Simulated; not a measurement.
Zn(Cl)(SMe) (CH₃ClSZn), SMILES C[S][Zn][Cl].

Coordinates come from a PBE0-D3(BJ)/def2-SVP optimisation. The structure was generated by enumeration; whether it is a known compound was not checked. One conformer was computed; it need not be the lowest.

Two levels are set side by side: PBE/def2-SVPD and PBE0/def2-SVPD. Energy differences of separate SCF runs at the same geometry; the states with an electron removed or added have multiplicity 2 and 2. Differences are taken from unrounded values.

| quantity | PBE0 |
|---|---|
| vertical ionisation energy (eV) | 9.28 |
| vertical singlet–triplet gap (eV) | 4.33 |

Question: What does PBE give, and how far is it from PBE0? (An estimate is asked for; the answer gives what the named calculation found.)

Answer: 
```tsv
quantity	PBE	PBE minus PBE0
vertical ionisation energy (eV)	9.10	-0.18
vertical singlet–triplet gap (eV)	4.06	-0.28
```
